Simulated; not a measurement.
Reactions of BGaH$_{5}$NO (`OB[NH][GaH2]`).

Isolated molecules relaxed with PBE0-D4/def2-TZVP; ΔE leaves out vibrations. CBS: MP2 limit from def2 TZ/QZ plus the TZ coupled-cluster correction, frozen cores. This one scheme is used for every species. DFT in def2-TZVPP. For Ga outer-core shells are correlated without core-valence functions, which leaves a few kJ/mol of doubt a bond. Scalar relativity is left out up to krypton. One conformer a species, not always the lowest. Close contacts that the SMILES don't draw, and that count in the energies: Ga···O 2.21 Å in `OB[NH][GaH2]`.

```
                                                       reaction  CCSD(T)/CBS(def2) (kcal/mol)
             `OB[NH][GaH2]` + `C=CS` → `C=CSBO` + `[NH2][GaH2]`                           7.2
         `OB[NH][GaH2]` + `C=NCS` → `OB/C=N/CS` + `[NH2][GaH2]`                          20.7
                    `OB[NH][GaH2]` + H₂S → `[SH][GaH2]` + `NBO`                             ?
 `OB[NH][GaH2]` + `[SiH3]N1BC1` → `[GaH2][N]1BC1` + `OBN[SiH3]`                          -1.0
              `OB[NH][GaH2]` + `C=CF` → `OBF` + `C=C[NH][GaH2]`                             ?
`OB[NH][GaH2]` + `[NH2][AlH2]` → `OB[NH][AlH2]` + `[NH2][GaH2]`                          -0.7
       `OB[NH][GaH2]` + `[SiH3]S` → `OBS[SiH3]` + `[NH2][GaH2]`                           7.4
                     `OB[NH][GaH2]` + H–F → `[F][GaH2]` + `NBO`                         -12.6
```

Fill in the missing values. (Estimate.)

The program gave: `OB[NH][GaH2]` + H₂S → `[SH][GaH2]` + `NBO`: -15.1 kcal/mol; `OB[NH][GaH2]` + `C=CF` → `OBF` + `C=C[NH][GaH2]`: -21.8 kcal/mol.

Largest T1 diagnostic: 0.014, for `C=C[NH][GaH2]`.

Wall-clock times of runs on species here (2 to 12 atoms): PBE0-D4/def2-TZVPP single point (21 runs), 0.15 to 4.2 s each; PBE0-D4/def2-TZVP relaxation (21 runs), 0.6 to 68 s each; CCSD(T)/def2-TZVPP single point (21 runs), 0.25 s to 5.9 min each; PBE0-D4/def2-TZVP vibrational analysis (19 runs), 1.2 s to 3.1 min each. They ran on 2 to 4 threads of various AMD EPYC, Arm Neoverse and Intel Xeon processors (where recorded). Some hosts were shared, so the times are rough. The program was a development build.
